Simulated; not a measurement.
The numbers below are computed, except where a source is named.
The dubnium ion Db3+, configuration [Rn] 5f14 6d2 (the NIST ground configuration). Level of theory: Dirac Kohn-Sham, PBEsol, spin-unpolarised, spherical densities, point nucleus; open shells fill j = l - 1/2 first (a radial shooting solver on a logarithmic mesh with Libxc functionals).

Spin-orbit splittings of the eigenvalues, e(l+1/2) - e(l-1/2), with zeta = 2 splitting/(2l+1) and mean radii in bohr:

2p: occ. 6; splitting (eV) 7590; zeta (eV) 5060; <r> j=l-1/2 0.03590; <r> j=l+1/2 0.04810
3p: occ. 6; splitting (eV) 1809; zeta (eV) 1206; <r> j=l-1/2 0.1111; <r> j=l+1/2 0.1329
3d: occ. 10; splitting (eV) 331.7; zeta (eV) 132.7; <r> j=l-1/2 0.1136; <r> j=l+1/2 0.1198
4p: occ. 6; splitting (eV) 501.7; zeta (eV) 334.5; <r> j=l-1/2 0.2531; <r> j=l+1/2 0.2938
4d: occ. 10; splitting (eV) 85.85; zeta (eV) 34.34; <r> j=l-1/2 0.2862; <r> j=l+1/2 0.2975
4f: occ. 14; splitting (eV) 24.52; zeta (eV) 7.005; <r> j=l-1/2 0.2782; <r> j=l+1/2 0.2835
5p: occ. 6; splitting (eV) 135.9; zeta (eV) 90.61; <r> j=l-1/2 0.5281; <r> j=l+1/2 0.6120
5d: occ. 10; splitting (eV) 19.72; zeta (eV) 7.887; <r> j=l-1/2 0.6599; <r> j=l+1/2 0.6873
5f: occ. 14; splitting (eV) 3.341; zeta (eV) 0.9546; <r> j=l-1/2 0.8863; <r> j=l+1/2 0.9121
6p: occ. 6; splitting (eV) 23.04; zeta (eV) 15.36; <r> j=l-1/2 1.216; <r> j=l+1/2 1.470
6d: occ. 2; splitting (eV) 1.651; zeta (eV) 0.6602; <r> j=l-1/2 2.007; <r> j=l+1/2 2.114

Run time: the run behind this took 0.32 s of wall time on one thread of Arm Neoverse N1. The host was shared with other jobs.
